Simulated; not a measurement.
Z-matrix (Å, degrees):
```
Ge
H 1 1.5608
Si 1 2.3999 2 110.16
H 3 1.5085 1 109.46 2 58.70
H 3 1.5086 4 108.22 1 120.04
Ge 3 2.3992 4 109.92 5 119.96
H 6 1.5603 3 109.83 4 -59.71
Si 1 2.4015 2 108.92 3 -121.93
H 8 1.5117 1 109.03 2 62.56
Ge 8 2.4004 9 109.87 1 120.03
H 10 1.5571 8 110.19 9 -58.05
H 10 1.5572 11 107.92 8 -120.33
Ge 8 2.4007 9 108.95 1 -119.08
H 13 1.5608 8 109.36 9 -61.62
Ge 6 2.4485 7 109.59 3 120.16
H 15 1.5570 6 109.84 7 59.16
H 15 1.5572 16 108.08 6 120.31
Ge 10 2.4503 11 109.72 12 -118.83
H 18 1.5603 10 109.23 11 58.47
Si 18 2.3992 19 109.83 10 120.84
H 20 1.5085 18 109.92 19 -59.71
H 20 1.5086 21 108.22 18 -119.96
Ge 20 2.3999 21 109.46 22 -120.04
H 23 1.5608 20 110.16 21 58.70
Si 23 2.4015 24 108.92 20 -121.93
H 25 1.5117 23 109.03 24 62.56
Ge 25 2.4004 26 109.87 23 120.03
H 27 1.5571 25 110.19 26 -58.05
H 27 1.5572 28 107.92 25 -120.33
Ge 25 2.4007 26 108.95 23 -119.08
H 30 1.5608 25 109.36 26 -61.62
Ge 18 2.4485 19 109.59 20 120.16
H 32 1.5570 18 109.84 19 59.16
H 32 1.5572 33 108.08 18 120.31
```
Charge 0, multiplicity 1.

Problem. Estimate the HOMO, HOMO–LUMO gap and vertical ionisation energy (Delta-SCF) that PBE0-D3(BJ)/def2-SVP // PBE-D3(BJ)/def2-SVP returns for this input.

Solution. 
| Item | Result |
|---|---|
| HOMO | -7.12 eV |
| HOMO–LUMO gap | 6.19 eV |
| vertical ionisation energy (Delta-SCF) | 8.25 eV |
